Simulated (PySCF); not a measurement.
**How methods differ on the ionisation energy of Am⁵²⁺**

Am⁵²⁺ [Kr] 4d7 (4F) → Am⁵³⁺ [Kr] 4d6 (5D), as a difference of total energies. Computed with PySCF 2.14 in an even-tempered Gaussian basis (18 s from 6.9 bohr⁻², ratio 2.5; 14 p from 9 bohr⁻², ratio 2.5; 8 d from 9 bohr⁻², ratio 2.5; 4 f from 42 bohr⁻², ratio 2.7; 3 g from 63 bohr⁻², ratio 2.7), with the spin-free X2C one-electron Hamiltonian (Gaussian nucleus). The calculations carry no spin-orbit coupling.

| method | ionisation energy (eV) |
| --- | --- |
| UHF | 3122.6 |
| TPSSh | 3124.7 |
| revPBE | 3124.8 |

Spin-orbit coupling is strong in these open shells (close to jj coupling). The scalar numbers leave it out and a first-order estimate fails, so it can dominate the gap to the real levels.

Breit and QED terms and the two-electron picture change are absent.

For comparison: 3101 ± 4 eV (theoretical estimate listed by NIST; NIST Atomic Spectra Database, ionization energies).
